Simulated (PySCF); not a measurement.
# Spectroscopy problems

- structure optimised with GFN2-xTB
- NMR shieldings at PBE0/pcSseg-1/GIAO
- code: PySCF 2.14.0 with density-fitted response routines
- no relativistic terms, in vacuum, one conformer, rapidly exchanging positions averaged

References, each an isolated molecule treated in the same way: $^{1}$H, $^{13}$C against TMS. Splittings of carbon signals by F and P are missing where no couplings were computed. Where no couplings were computed, multiplicities follow the n + 1 count of equivalent neighbours, and m marks all less simple cases (inequivalent or close neighbours, rings, F or P nearby). Acid and N–H amide carbonyl carbons lie up to 10 ppm further downfield in solution (hydrogen bonding). Shifts are as computed. Against solution values, carbons near 30 ppm lie about +3 ppm off and those near 130 ppm about +5 ppm. Of 1211 compounds with measured shifts, 218 miss one by over three times the rms of a fit or turn the order of signals round; such compounds aren't used in these exercises. OH and NH positions are gas-phase values without hydrogen bonding to other molecules.

(1) C₄H₁₀N₂OSi₃. $^{1}$H NMR (400 MHz, computed): δ 4.99 (m, 2H), 4.84 (m, 2H), 4.77 (br s, 1H), 2.16 (s, 3H), 1.03 (m, 1H), 0.50 (m, 1H). $^{13}$C{$^{1}$H} NMR (computed): δ 181.1 (C), 125.8 (C), 23.8 (CH3), -11.4 (CH2). What is it?

(2) C₅H₁₀FOP. $^{1}$H NMR (500 MHz, computed): δ 3.76 (m, 2H), 3.46 (s, 3H), 2.48 (m, 3H), 2.30 (m, 2H). $^{13}$C{$^{1}$H} NMR (computed): δ 232.4 (C), 71.8 (CH2), 58.4 (CH3), 28.8 (CH2), 24.3 (CH3). Identify the compound.

Answers

(1) `InChI=1S/C4H10N2OSi3/c1-4(7)6-10(2-5)8-3-9-10/h3,8-9H2,1H3,(H,6,7)`. The formula gives 4 degrees of unsaturation (1 ring in the answer). 4 carbon signals for 4 carbons: no two carbons are equivalent. Carbon types of the structure: 2 × C, 1 × CH2, 1 × CH3, leaving 5 H on heteroatoms. δC 181.1: amide carbonyl carbon; it is a carbonyl in resonance with an O or N lone pair, the region of acids, esters and amides. δC 125.8: nitrile carbon; this is the usual window of a C≡N carbon, which has no attached hydrogen. δH 4.77: hydrogen on an amide-type nitrogen; labile proton, position sensitive to the medium. δH 2.16: hydrogen on a methyl carbon α to a carbonyl; α to C=O.

The shifts were computed for this structure.

(2) `COCC/P=C(\C)F`. 5 carbon signals for 5 carbons: no two carbons are equivalent. Carbon types of the structure: 1 × C, 2 × CH2, 2 × CH3, which accounts for all hydrogens. δC 232.4: carbon double-bonded to a heavier main-group atom. δC 71.8: sp3 CH2 bonded to O; deshielded by the electronegative neighbour. δC 58.4: methyl carbon bonded to O; pulled downfield by the heteroatom. δC 24.3: methyl carbon; saturated and bonded to C and H only.

This is the structure that produced the data.

Run times: of two timed runs behind this (PBE0/pcSseg-1 NMR shielding; inputs of 18 to 20 atoms), the shorter took 30 s of wall time and the longer 63 s, on one thread of Arm Neoverse V2 (where recorded). Some hosts were shared with other jobs.
